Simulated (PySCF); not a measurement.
**Trend along the halogens: MAt molecules**

MP2 with triple-zeta basis sets in PySCF, for the lowest determinant that a PBE0 search found; no spin–orbit coupling. De refers to high-spin ground-configuration atoms.

| M | basis | reference, frozen orbitals | state (unpaired electrons) | Re (Å) | ωe (cm⁻¹) | De (eV) |
| --- | --- | --- | --- | --- | --- | --- |
| F | def2-TZVPP | RHF, 5 | singlet (closed shell) | 2.003 | 593 | 2.95 |
| Cl | def2-TZVPP | RHF, 9 | singlet (closed shell) | 2.401 | 377 | 2.33 |
| Br | x2c-TZVPPall | RHF, 43 | singlet (closed shell) | 2.545 | 255 | 2.11 |
| I | def2-TZVPP | RHF, 8 | singlet (closed shell) | 2.733 | 200 | 1.98 |
| At | def2-TZVPP | RHF, 8 | singlet (closed shell) | 2.818 | 169 | 1.93 |

The shortest bond is that of AtF (2.003 Å), the longest that of At2 (2.818 Å).

The rows differ in basis set, which adds steps of its own.

Down a group the atoms grow and get heavier, so bonds lengthen and wavenumbers fall; this series shows no clear exception.

Correlated steps freeze the inner cores (5 to 43 orbitals); shallow outer-core shells are correlated. Spin–orbit coupling is left out, which matters for elements this heavy, above all for dissociation energies. Where the molecule has an RHF reference, its open-shell atoms are computed with UHF.
